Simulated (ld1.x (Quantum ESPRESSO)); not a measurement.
## Building the TM potential for Lu (LDA (PZ), fully relativistic).

ld1.x (Quantum ESPRESSO) 7.5 was run on this input:

```
&input
   title='Lu', zed=71., rel=2, dft='PZ', iswitch=3,
   config='[Xe] 4f14 5d1 6s1 6p1', rel_dist='average',
   nld=7, rlderiv=4.55, eminld=-3.0, emaxld=5.0, deld=0.02
 /
 &inputp
   pseudotype=2, tm=.true., lloc=-1, rcloc=2.70,
   nlcc=.false.,
   file_pseudopw='Lu.UPF', file_wfcaegen='ae.wfc', file_wfcncgen='nc.wfc', file_beta='beta', file_chi='chi'
 /
4
6S  1  0   1.00   0.00  2.35  2.35  0.0
6P  2  1   1.00   0.00  4.20  4.20  0.0
5D  3  2   1.00   0.00  2.00  2.00  0.0
4F  4  3  14.00   0.00  0.85  0.85  0.0
 &test
   configts(1)='4f14 5d1 6s1 6p1'
 /
```

Command:

```bash
ld1.x < Lu.in > Lu.out
```

The program printed (shortened: banner, matrices, multipoles, cross overlaps and the repeated all-electron block are left out):

```
[... start of the log left out ...]
      Wfc   6S  rcut= 2.369  Using Troullier-Martins method

      Wfc   6P  rcut= 4.209  Using Troullier-Martins method

      Wfc   6P  rcut= 4.209  Using Troullier-Martins method

      Wfc   5D  rcut= 1.988  Using Troullier-Martins method

      Wfc   5D  rcut= 1.988  Using Troullier-Martins method

      Wfc   4F  rcut= 0.850  Using Troullier-Martins method

      Wfc   4F  rcut= 0.850  Using Troullier-Martins method

     ------------------- End of pseudopotential generation -------------------

 state nlj           4           3   2.5000000000000000       not converged
 state nlj           4           3   3.5000000000000000       not converged
 state nlj           4           3   2.5000000000000000       not converged
 state nlj           4           3   3.5000000000000000       not converged
 state nlj           5           2   1.5000000000000000       not converged
 state nlj           5           2   2.5000000000000000       not converged
 state nlj           6           1  0.50000000000000000       not converged
 state nlj           6           1   1.5000000000000000       not converged
     Computing logarithmic derivative in   4.56578

       Warning: n=4, l=3 expected 0 nodes, found 1
       Setting wfc to zero for this iteration
       (This warning will only be printed once per wavefunction)

 %%%%%%%%%%%%%%%%%%%%%%%%%%%%%%%%%%%%%%%%%%%%%%%%%%%%%%%%%%%%%%%%%%%%%%%%%%%%%%
     Error in routine run_pseudo (1):
     Errors in PS-KS equation
 %%%%%%%%%%%%%%%%%%%%%%%%%%%%%%%%%%%%%%%%%%%%%%%%%%%%%%%%%%%%%%%%%%%%%%%%%%%%%%

     stopping ...
```

The run stopped because the pseudo-atom solver did not find the valence states with the expected number of nodes, which is the usual sign of a ghost state.

The run took about 0.84 s on one core of a shared server CPU.
